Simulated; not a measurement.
Reactions of `CC#CS[SiH3]`.

Calculated with an electronic-structure code (gas phase, PBE0-D4/def2-TZVP geometries, no zero-point term in ΔE). CBS: MP2 limit from def2 TZ/QZ plus the TZ coupled-cluster correction, frozen cores. This one scheme is used for every species. DFT in def2-TZVPP. For Ga, Ge, Se outer-core shells are correlated without core-valence functions, which leaves a few kJ/mol of doubt a bond. Scalar relativity is left out up to krypton. One conformer a species, not always the lowest.

```tsv
reaction	HF/CBS(def2) (kJ/mol)	PBE0-D4 (kJ/mol)	ωB97M-V (kJ/mol)	MP2/CBS(def2) (kJ/mol)
`CC#CS[SiH3]` + `[SiH3]P` → `[SiH3]P[SiH3]` + `CC#CS`	39	27	32	34
`CC#CS[SiH3]` + `O[Si](O)(F)Cl` → `O[Si](F)(Cl)O[SiH3]` + `CC#CS`	-68	-33	-43	-39
`CC#CS[SiH3]` + `O[Si](F)(Cl)O[SiH3]` → `F[Si](Cl)(O[SiH3])O[SiH3]` + `CC#CS`	-72	-37	-47	-43
`CC#CS[SiH3]` + `[OH][GeH3]` → `CC#[C][GeH2][OH]` + `[SiH3]S`	-75	-54	-63	-63
`CC#CS[SiH3]` + `[GaH2][SeH]` → `C[Se][GaH2]` + `C#CS[SiH3]`	42	39	35	30
`CC#CS[SiH3]` + `[OH][GeH3]` → `CC#C[O][GeH3]` + `[SiH3]S`	33	46	44	62
```

Problem. Give the CCSD(T)/CBS values in the same order. (An estimate is asked.)

Solution. Computed: 31, -44, -47, -67, 30, 52 kJ/mol.

Largest T1 diagnostic: 0.013, for `[SiH3]P[SiH3]`.

Wall times of runs on species here: PBE0-D4/def2-TZVP vibrational analysis (8 runs), 11 s to 3 min each. They ran on 2 to 4 threads of Arm Neoverse V1 or Intel Xeon 6975P-C (where recorded). Some shared hosts; development build.
